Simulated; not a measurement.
Species: Br4+. Configuration: [Ar] 3d10 4s2 4p0.5 4d0.5 (fractional occupations, a model configuration).

Method: scalar-relativistic Kohn-Sham, LDA (Slater exchange, VWN5 correlation), spin-polarised, spherical densities, point nucleus; open shells are filled with parallel spins first; computed with a radial shooting solver on a logarithmic mesh with Libxc functionals.

Energy parts (eV):
| part | energy |
|---|---|
| total | -70708.261 |
| kinetic | 72218.558 |
| electron-nucleus | -168884.931 |
| Hartree | 28328.244 |
| exchange-correlation | -2370.132 |

Orbitals (lengths in bohr, moments of r in powers of bohr):
\begin{tabular}{lrrr}
orbital & occ. & eigenvalue (eV) & <r^2> \\ \hline
1s up & 1 & -13353.53 & 0.002467 \\
1s down & 1 & -13353.48 & 0.002467 \\
2s up & 1 & -1786.920 & 0.04248 \\
2s down & 1 & -1786.844 & 0.04248 \\
2p up & 3 & -1584.391 & 0.03354 \\
2p down & 3 & -1584.310 & 0.03354 \\
3s up & 1 & -292.9159 & 0.3504 \\
3s down & 1 & -292.8097 & 0.3503 \\
3p up & 3 & -228.8979 & 0.3722 \\
3p down & 3 & -228.7782 & 0.3719 \\
3d up & 5 & -122.5064 & 0.4234 \\
3d down & 5 & -122.3444 & 0.4217 \\
4s up & 1 & -69.2023 & 2.534 \\
4s down & 1 & -68.1167 & 2.520 \\
4p up & 0.5 & -54.0970 & 3.192 \\
4p down & 0 & -52.9316 & 3.185 \\
4d up & 0.5 & -32.8486 & 5.497 \\
4d down & 0 & -31.7042 & 5.613 \\
4f up & 0 & -17.8162 & 12.16 \\
4f down & 0 & -17.0751 & 13.17 \\
5s up & 0 & -28.3605 & 11.11 \\
5s down & 0 & -27.6878 & 11.42 \\
5p up & 0 & -23.4157 & 14.05 \\
5p down & 0 & -22.9020 & 14.50 \\
5d up & 0 & -16.1695 & 23.30 \\
5d down & 0 & -15.8821 & 24.09 \\
\end{tabular}

The highest occupied level is 4d up at -32.849 eV. The configuration is held as typed, so some empty levels lie below it. Spin moment in Bohr magnetons: 1. Summed over all electrons, <r^2> = 16.85 bohr^2, which gives a Langevin (diamagnetic) susceptibility term of -13.3 x 10^-6 cm^3/mol.

Timing: the calculation behind this needed 0.19 s of wall time on one thread (processor not recorded).
